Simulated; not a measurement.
Question: Coherent X-ray form factor from a spherical all-electron density. All-electron calculation, scalar-relativistic Kohn-Sham, PBE, spin-unpolarised, spherical densities, point nucleus. Program: a radial shooting solver on a logarithmic mesh with Libxc functionals.

sin(theta)/lambda (1/angstrom),f0 (electrons)
0.05,62.909
0.1,62.639
0.15,62.192
0.2,61.576
0.25,60.800
0.3,59.874
0.4,57.624
0.5,54.941
0.6,51.952
0.8,45.537
1,39.207
1.25,32.197
1.5,26.560
2,19.169

The species is in the configuration that NIST lists as its ground one. Which atom or ion scatters so?

Answer: The californium ion Cf35+, [Kr] 4d10 4f14 5s2 5p1. Extrapolating in s^2 from the first two rows gives f0(0) = 63.0, near the electron count 63; among species with that count, the fall with angle is slower the higher Z, and the table is that of Z = 98; from so few rows the species is fixed only to a neighbour or two.

Run time: the run behind this took 0.14 s on one thread (processor not recorded).
